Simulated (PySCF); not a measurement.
A PySCF script (with the pyscf-properties extension) for the NMR shieldings of SMILES F[CH2][Ge@@H]([GeH3])[SiH2][SiH2]F, CH$_{10}$F$_{2}$Ge$_{2}$Si$_{2}$, on a GFN2-xTB geometry:

```python
import basis_set_exchange as bse
import numpy as np
from pyscf import gto, dft
from pyscf.prop import nmr

atoms = """
F     1.630634   -1.874039   -1.211216
C     1.695160   -0.497382   -1.042432
Ge    1.104205   -0.065812    0.821980
Ge    0.546223    2.267712    0.743326
Si   -0.669911   -1.574249    1.285375
Si   -2.365366   -0.764845   -0.077296
F    -1.769533    0.710261   -0.451602
H     2.720220   -0.201307   -1.272633
H     1.027578   -0.065550   -1.793005
H     2.377933   -0.246817    1.653219
H     0.322188    2.769114   -0.650315
H     1.594917    3.185498    1.316022
H    -0.698808    2.621233    1.499736
H    -0.292477   -2.959811    0.995963
H    -1.012735   -1.519176    2.716004
H    -2.554548   -1.347679   -1.402386
H    -3.662679   -0.425121    0.498046
"""
names = dict.fromkeys(["F", "C", "Ge", "Si", "H"], "pcSseg-1")
basis = {el: gto.basis.parse(bse.get_basis(n, elements=[el], fmt="nwchem")) for el, n in names.items()}
mol = gto.M(atom=atoms, basis=basis, charge=0, verbose=0)
mf = dft.RKS(mol, xc="PBE0")
mf.grids.level = 2
mf.grids.alignment = dft.numint.BLKSIZE   # the property module wants whole blocks of grid points
mf.conv_tol = 1e-9
mf.kernel()

calc = nmr.RKS(mf)   # GIAO
C = mf.mo_coeff
Co = C[:, mf.mo_occ > 0]
resp = mf.gen_response(singlet=True, hermi=2)
def vind(x):   # induced exchange potential for any number of trial vectors
    d = np.einsum("pi,xij,qj->xpq", C, 2 * x.reshape(-1, C.shape[1], Co.shape[1]), Co, optimize=True)
    return np.einsum("xpq,pi,qj->xij", resp(d - d.transpose(0, 2, 1)), C, Co, optimize=True).ravel()
mo1, _ = nmr.rhf.solve_mo1(calc, with_cphf=vind)
sigma = calc.kernel(mo1)
for i, s in enumerate(sigma):   # ppm
    print("%2d %-2s %9.2f" % (i, mol.atom_pure_symbol(i), np.trace(s) / 3))
```

Task: What does it print?

Result: 
```
 0 F     439.90
 1 C     102.01
 2 Ge   1576.01
 3 Ge   1669.58
 4 Si    458.98
 5 Si    331.47
 6 F     418.09
 7 H      26.20
 8 H      26.49
 9 H      27.12
10 H      28.52
11 H      28.45
12 H      28.43
13 H      27.91
14 H      27.96
15 H      25.91
16 H      25.90
```

These numbers come from an equivalent density-fitted implementation of the same equations, which agrees with the script to about 0.01 ppm for H and up to a few tenths of a ppm for heavy atoms, so last digits may differ.

Relativistic effects, spin–orbit coupling among them, are left out; they matter for Ge and for the light atoms bonded to it.

Size and cost of the density-fitted run: 231 basis functions, 110 s wall time on 1 thread of an Arm Neoverse N1, shared host; peak memory 1.1 GiB.
